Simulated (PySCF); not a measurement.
Isomers of C8H10OS.

All values: PBE0/pcSseg-1 (PySCF) at GFN2-xTB geometries, gas phase, one conformer each.

Question: Rank by the lowest Hirshfeld charge on any atom, lowest value first.
A. `[CH3:1][S@@:2](=[O:3])[C@H:4]1[C@H:5]2[CH:6]=[CH:7][C@@H:8]1[CH:9]=[CH:10]2` with C1–S2–C4–C5 77°
B. `[CH3:1][O:2][c:3]1[cH:4][cH:5][cH:6][c:7]([S:8][CH3:9])[cH:10]1` with C1–O2–C3–C4 179°, C6–C7–S8–C9 6°
C. `[CH3:1][c:2]1[cH:3][cH:4][c:5]([S@@:6]([CH3:7])=[O:8])[cH:9][cH:10]1` with C4–C5–S6–C7 -102°

Answer: A (-0.379 e), C (-0.356 e), B (-0.115 e).

Question: Rank by the highest IAO charge on any atom, lowest value first.
A. `[CH3:1][S@@:2](=[O:3])[C@H:4]1[C@H:5]2[CH:6]=[CH:7][C@@H:8]1[CH:9]=[CH:10]2` with C1–S2–C4–C5 77°
B. `[CH3:1][O:2][c:3]1[cH:4][cH:5][cH:6][c:7]([S:8][CH3:9])[cH:10]1` with C1–O2–C3–C4 179°, C6–C7–S8–C9 6°
C. `[CH3:1][c:2]1[cH:3][cH:4][c:5]([S@@:6]([CH3:7])=[O:8])[cH:9][cH:10]1` with C4–C5–S6–C7 -102° (1-methyl-4-(methylsulfinyl)benzene)

Answer: B (+0.212 e), A (+1.089 e), C (+1.110 e).

All values together:

| SMILES | μ (D) | HOMO (eV) | LUMO (eV) | lowest IAO charge (e) | highest IAO charge (e) | lowest Hirshfeld charge (e) | highest Hirshfeld charge (e) |
| --- | --- | --- | --- | --- | --- | --- | --- |
| COc1cccc(SC)c1 | 0.74 | -5.99 | -0.17 | -0.507 (C) | +0.212 (C) | -0.115 (C) | +0.077 (C) |
| Cc1ccc([S@@](C)=O)cc1 | 4.07 | -6.62 | -0.67 | -0.905 (O) | +1.110 (S) | -0.356 (O) | +0.339 (S) |
| C[S@@](=O)[C@H]1[C@H]2C=C[C@@H]1C=C2 | 3.87 | -6.29 | -0.78 | -0.919 (O) | +1.089 (S) | -0.379 (O) | +0.329 (S) |
| C[S@@](=O)Cc1ccccc1 | 3.97 | -6.57 | -0.75 | -0.905 (O) | +1.089 (S) | -0.373 (O) | +0.342 (S) |

Conformers: `[CH3:1][O:2][c:3]1[cH:4][cH:5][cH:6][c:7]([S:8][CH3:9])[cH:10]1` with C1–O2–C3–C4 179°, C6–C7–S8–C9 6°; `[CH3:1][c:2]1[cH:3][cH:4][c:5]([S@@:6]([CH3:7])=[O:8])[cH:9][cH:10]1` with C4–C5–S6–C7 -102°; `[CH3:1][S@@:2](=[O:3])[C@H:4]1[C@H:5]2[CH:6]=[CH:7][C@@H:8]1[CH:9]=[CH:10]2` with C1–S2–C4–C5 77°; `[CH3:1][S@@:2](=[O:3])[CH2:4][c:5]1[cH:6][cH:7][cH:8][cH:9][cH:10]1` with C1–S2–C4–C5 64°, S2–C4–C5–C6 -114°.

Run times: 4 timed runs behind this (PBE0/pcSseg-1 NMR shielding; inputs of 20 atoms) needed 38 to 54 s of wall time each, on one thread of Arm Neoverse V1 or Arm Neoverse V2 (where recorded). Some hosts were shared, so the times are rough.
